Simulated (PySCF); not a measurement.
B(H)(Cl)2(OH2) (BCl2H3O), SMILES ClBCl.O (of its parts, which are bonded in the computed structure), neutral, multiplicity 1.

The structure is a stationary point at PBE-D3(BJ)/def2-SVP.

Method: TDA-LC-ωPBE/def2-SVPD (PySCF).

Vertical excitations.  State labels are in the subgroup Cs.

```csv
state,symmetry,energy (eV),λ (nm),f,main pairs
S1,A',8.06,154,0.037,HOMO→LUMO 81 %
S2,A",8.07,154,0.011,HOMO−1→LUMO 82 %
S3,A",8.52,146,0.001,HOMO−2→LUMO 76 %
S4,A',8.75,142,0.166,HOMO−3→LUMO 58 %
S5,A',8.90,139,0.125,"HOMO−3→LUMO 19 %, HOMO→LUMO+3 19 %, HOMO→LUMO+1 16 %, HOMO→LUMO+5 10 %"
S6,A",8.91,139,0.019,"HOMO−1→LUMO+1 22 %, HOMO−1→LUMO+5 17 %, HOMO→LUMO+4 16 %, HOMO−1→LUMO+3 12 %"
S7,A',9.21,135,0.000,"HOMO−1→LUMO+4 35 %, HOMO→LUMO+6 23 %, HOMO−1→LUMO+10 8 %"
S8,A",9.38,132,0.064,"HOMO−1→LUMO+6 15 %, HOMO−2→LUMO+5 13 %, HOMO→LUMO+4 11 %, HOMO−2→LUMO+1 10 %"
S9,A",9.43,132,0.000,"HOMO−1→LUMO+6 17 %, HOMO−2→LUMO+1 11 %, HOMO→LUMO+4 10 %, HOMO−2→LUMO+3 9 %"
S10,A',9.52,130,0.029,"HOMO−1→LUMO+2 22 %, HOMO−3→LUMO+1 15 %, HOMO−2→LUMO+4 13 %, HOMO−3→LUMO+5 10 %"
T1,A',7.74,160,0,HOMO→LUMO 65 %
T2,A",7.92,157,0,HOMO−1→LUMO 74 %
T3,A",8.13,152,0,HOMO−2→LUMO 66 %
T4,A',8.22,151,0,"HOMO−3→LUMO 45 %, HOMO→LUMO+3 8 %, HOMO−2→LUMO+2 7 %"
```
Triplets are in the Tamm–Dancoff approximation.
